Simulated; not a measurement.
Kinetic energies: the exact non-interacting value of the Kohn-Sham orbitals and orbital-free approximations, as 100 (|E| - |E exact|)/|E exact|, negative where the magnitude is too small. Species: Fr [Rn] 7s1; Og [Rn] 5f14 6d10 7s2 7p6; Lr3+ [Rn] 5f14; Kr3+ [Ar] 3d10 4s2 4p3. All-electron calculation, non-relativistic Kohn-Sham, r2SCAN, spin-polarised, spherical densities, point nucleus; meta-GGA in the generalised Kohn-Sham scheme. Program: a radial shooting solver on a logarithmic mesh with Libxc functionals. Every spin shell is full or empty, so the densities are truly spherical. Functionals are evaluated on that one density, not self-consistently.

| functional | Fr | Og | Lr3+ | Kr3+ |
|---|---|---|---|---|
| exact (hartree) | 22475.5 | 46323.2 | 33556.2 | 2749.62 |
| Thomas-Fermi | -4.47 | -4.07 | -4.24 | -5.87 |
| von Weizsacker | -65.58 | -68.93 | -67.48 | -53.54 |
| TF + vW/9 | -0.65 | -0.62 | -0.62 | -0.71 |
| LC94 | +0.05 | +0.03 | +0.05 | +0.05 |
| APBEK | +0.07 | +0.04 | +0.06 | +0.13 |
| revAPBEK | +0.20 | +0.15 | +0.18 | +0.34 |
| Perdew 92 | -0.64 | -0.62 | -0.62 | -0.70 |
| PG1 | +12.03 | +10.69 | +11.27 | +17.29 |
| DePristo-Kress | -0.18 | -0.21 | -0.19 | -0.06 |

Timing: 4 timed runs behind this took 0.24 to 0.52 s of wall time each, on one thread (processor not recorded).
